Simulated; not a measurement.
Results of a calculation; reference values are marked as such.
Problem. At3+, configuration [Hg] 6p2. Level of theory: Dirac Kohn-Sham, PBE, spin-unpolarised, spherical densities, point nucleus; open shells fill j = l - 1/2 first (a radial shooting solver on a logarithmic mesh with Libxc functionals). Some entries of the table are withheld. Estimate them.

| orbital | occ. | eigenvalue (eV) | <r> (bohr) | <1/r> (bohr^-1) |
|---|---|---|---|---|
| 1s1/2 | 2 | -95787.85 | 0.01528 | 107.4 |
| 2s1/2 | 2 | -17372.17 | (1) | 26.72 |
| 2p1/2 | 2 | -16703.76 | 0.05196 | 26.64 |
| 2p3/2 | 4 | -14102.98 | 0.06126 | 20.80 |
| 3s1/2 | 2 | -4259.932 | 0.1652 | 9.780 |
| 3p1/2 | 2 | -3958.008 | 0.1559 | 9.682 |
| 3p3/2 | 4 | -3371.682 | 0.1728 | 8.149 |
| 3d3/2 | 4 | -2881.801 | 0.1498 | 8.051 |
| 3d5/2 | 6 | -2758.559 | 0.1549 | 7.719 |
| 4s1/2 | 2 | -1025.560 | (2) | 4.167 |
| 4p1/2 | 2 | (3) | 0.3632 | 4.055 |
| 4p3/2 | 4 | (4) | 0.3983 | 3.526 |
| 4d3/2 | 4 | -532.7625 | 0.4000 | (5) |
| 4d5/2 | 6 | -505.4678 | 0.4110 | (6) |
| 4f5/2 | 6 | -226.5979 | 0.4149 | (7) |
| 4f7/2 | 8 | -220.1029 | 0.4208 | (8) |
| 5s1/2 | 2 | -214.9425 | 0.7891 | 1.771 |
| 5p1/2 | 2 | -167.7057 | 0.8346 | (9) |
| 5p3/2 | 4 | -137.8642 | 0.9199 | (10) |
| 5d3/2 | 4 | -70.7361 | 1.096 | 1.202 |
| 5d5/2 | 6 | -66.7863 | 1.131 | 1.159 |
| 6s1/2 | 2 | -46.4401 | 1.856 | 0.7009 |
| 6p1/2 | 2 | -34.7378 | 2.116 | 0.6078 |
| 6p3/2 | 0 | -30.5924 | 2.335 | 0.5439 |

Solution. 
(1) 2s1/2 <r> (bohr): 0.06355
(2) 4s1/2 <r> (bohr): 0.3630
(3) 4p1/2 eigenvalue (eV): -893.2136
(4) 4p3/2 eigenvalue (eV): -746.7888
(5) 4d3/2 <1/r> (bohr^-1): 3.334
(6) 4d5/2 <1/r> (bohr^-1): 3.218
(7) 4f5/2 <1/r> (bohr^-1): 2.906
(8) 4f7/2 <1/r> (bohr^-1): 2.862
(9) 5p1/2 <1/r> (bohr^-1): 1.652
(10) 5p3/2 <1/r> (bohr^-1): 1.459

Cost: the run behind this took 0.25 s of wall time on one thread (processor not recorded).
